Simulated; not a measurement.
Cu(NCMe)(NH2) (C2H5CuN2), relaxed as a singlet with RKS PBE-D4/def2-SVP, starting from the GFN2-xTB geometry. Force threshold 0.02 eV/Å.

The relaxation made no stability test and no search for a lower SCF solution.

Start:

```xyz
10

Cu   -1.3504   -0.7347    0.5563
N     0.0415    0.0213   -0.0401
C     0.9993    0.5452   -0.4287
C     2.1814    1.1886   -0.9104
H     1.9498    2.1988   -1.2510
H     2.5965    0.6175   -1.7414
H     2.9214    1.2415   -0.1109
N    -2.7903   -1.5159    1.1699
H    -3.4221   -2.0935    0.6373
H    -3.1272   -1.4688    2.1191
```

(1) Estimate the energy that the relaxation releases and the steps that it takes.

(2) Does the start keep its bonding?

(3) Predict the relaxed structure.

Results:

(1) 0.23 eV, in 10 steps; 10 s on 4 threads of Arm Neoverse V1 on a shared host. The force fell under the threshold at step 9, but the optimiser went on. No frequencies were taken in this run, so the end may be a saddle point.

(2) By distances, no bond broke or formed. The bond that changes most is Cu1–N2, from 1.69 to 1.81 Å (atoms count from 1).

(3) 
Cartesian coordinates in Å:
```
Cu -1.503 -0.676 0.568
N 0.006 0.110 -0.048
C 1.001 0.594 -0.444
C 2.234 1.190 -0.924
H 2.056 2.224 -1.285
H 2.652 0.594 -1.760
H 2.988 1.227 -0.112
N -3.071 -1.379 1.161
H -3.321 -2.258 0.682
H -3.043 -1.628 2.162
```
Bond lengths: 2 × Cu–N 1.81 to 1.82 Å; 1 × C–N 1.18 Å; 1 × C–C 1.45 Å; 3 × C–H 1.11 Å; 2 × H–N 1.03 Å.
